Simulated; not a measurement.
Reactions of `C=C1C=C1OC`.

Isolated molecules relaxed with PBE0-D4/def2-TZVP; ΔE leaves out vibrations. CCSD(T)/CBS is the MP2 limit (def2-TZVPP, def2-QZVPP) plus CCSD(T) − MP2 in def2-TZVPP, frozen cores. This one scheme is used for every species. Functionals use def2-TZVPP. For Mg outer-core shells are correlated without core-valence functions, which leaves a few kJ/mol of doubt a bond. One conformer a species, not always the lowest.

| reaction | ωB97M-V (kJ/mol) | PBE-D4 (kJ/mol) | r2SCAN-D4 (kJ/mol) | B2PLYP (kJ/mol) | CCSD(T)/CBS(def2) (kJ/mol) |
| --- | --- | --- | --- | --- | --- |
| `C=C1C=C1OC` + `NCS` → `CNCS` + `C=C1C=C1O` | -15 | -16 | -14 | -13 | -15 |
| `C=C1C=C1OC` + CH₄ → `C=C1C=C1C` + CH₃OH | -15 | -7 | -7 | -14 | -21 |
| `C=C1C=C1OC` + `[SH][Mg][SH]` → `C[S][Mg][SH]` + `C=C1C=C1O` | -9 | -13 | -8 | -8 | -11 |
| `C=C1C=C1OC` + HCl → `C=C1C=C1Cl` + CH₃OH | 25 | 23 | 26 | 22 | 21 |

Largest T1 diagnostic: 0.013, for `C=C1C=C1O`.

Wall times of runs on species here: PBE0-D4/def2-TZVP vibrational analysis (9 runs), 1.5 s to 3.7 min each. They ran on 2 to 4 threads of various AMD EPYC and Arm Neoverse processors (where recorded). Some shared hosts; development build.
